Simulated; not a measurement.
The numbers below are computed, except where a source is named.
Pa4+, 87 electrons, occupied as [Rn] 5f1.

Code: a radial shooting solver on a logarithmic mesh with Libxc functionals. Model: Dirac Kohn-Sham, revPBE, spin-unpolarised, spherical densities, finite nucleus; open shells are shared between the two j in proportion to 2j + 1; Fermi nuclear charge, rms radius 5.6995 fm.

Energy parts (hartree):
| part | energy |
|---|---|
| total | -27284.4378 |
| kinetic | 33179.2043 |
| electron-nucleus | -70075.9311 |
| Hartree | 10080.4892 |
| exchange-correlation | -468.2002 |

Orbitals (lengths in bohr, moments of r in powers of bohr; r(90%) holds 90 % of the orbital's charge):
orbital,occ.,eigenvalue (hartree),r(90%),small-component weight
1s1/2,2,-4140.509,0.0257,1.24e-01
2s1/2,2,-771.2753,0.0909,2.92e-02
2p1/2,2,-744.1757,0.0788,2.93e-02
2p3/2,4,-610.9691,0.0922,2.49e-02
3s1/2,2,-194.9929,0.221,1.00e-02
3p1/2,2,-182.5226,0.213,9.96e-03
3p3/2,4,-151.9225,0.238,8.66e-03
3d3/2,4,-131.8426,0.213,8.56e-03
3d5/2,6,-125.5964,0.220,8.23e-03
4s1/2,2,-50.34582,0.467,3.61e-03
4p1/2,2,-44.71639,0.470,3.51e-03
4p3/2,4,-36.78441,0.521,3.01e-03
4d3/2,4,-27.72763,0.530,2.80e-03
4d5/2,6,-26.26379,0.546,2.68e-03
4f5/2,6,-14.37534,0.559,2.34e-03
4f7/2,8,-13.99792,0.567,2.29e-03
5s1/2,2,-12.15585,0.964,1.14e-03
5p1/2,2,-9.98686,1.01,1.05e-03
5p3/2,4,-8.13834,1.12,8.84e-04
5d3/2,4,-4.94622,1.29,6.97e-04
5d5/2,6,-4.67160,1.33,6.60e-04
5f5/2,0.428571,-1.40296,2.16,3.07e-04
5f7/2,0.571429,-1.37166,2.20,2.96e-04
6s1/2,2,-2.97281,2.09,2.90e-04
6p1/2,2,-2.32692,2.32,2.38e-04
6p3/2,4,-1.99126,2.59,1.94e-04

The highest occupied level is 5f7/2 at -37.325 eV. The density falls to 0.001 e/bohr^3 at r = 3.47 bohr. The electron density at the nucleus is 5.727e+06 e/bohr^3. For comparison, the ionisation energy in NIST's Atomic Spectra Database is 44.3 eV (theoretical). In exact Kohn-Sham theory the highest level is minus the ionisation energy, but local and semilocal functionals leave it too shallow, through self-interaction and a potential that decays too fast; potentials with the right tail come closer. Summed over all electrons, <r^2> = 47.42 bohr^2, which gives a Langevin (diamagnetic) susceptibility term of -37.6 x 10^-6 cm^3/mol.

Beside tabulated values, note that spin-unpolarised runs miss the spin-polarisation part of the exchange energy of open shells.

The run behind this took 0.21 s of wall time on one thread (processor not recorded).
